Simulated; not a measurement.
`FCCO[SiH3]` + `NBO` → `NBOCCF` + `O[SiH3]`  (substitution at a C–O bond)

Computed with an electronic-structure code on PBE0-D4/def2-TZVP structures; ΔE is electronic, products minus reactants. CCSD(T)/CBS is the MP2 limit (def2-TZVPP, def2-QZVPP) plus CCSD(T) − MP2 in def2-TZVPP, frozen cores. This one scheme is used for every species. Each species was taken in one conformer, which may not be the lowest.

```json
{"species": "`FCCO[SiH3]`", "CCSD(T)/CBS(def2) energy (Eh)": "-544.37455"}
{"species": "`NBO`", "CCSD(T)/CBS(def2) energy (Eh)": "-157.17416"}
{"species": "`NBOCCF`", "CCSD(T)/CBS(def2) energy (Eh)": "-334.85947"}
{"species": "`O[SiH3]`", "CCSD(T)/CBS(def2) energy (Eh)": "-366.69042"}
```

Task: Work out ΔE.

Result: ΔE = (-334.85947) + (-366.69042) − (-544.37455) − (-157.17416) = -0.00118 Eh = -3.1 kJ/mol.

Largest T1 diagnostic among the species: 0.012.

Wall times of runs on species here: CCSD(T)/def2-TZVPP single point (4 runs), 5.5 s to 4.7 min each. They ran on 2 to 4 threads of Arm Neoverse V1 or Arm Neoverse V2 (where recorded). Some shared hosts; development build.
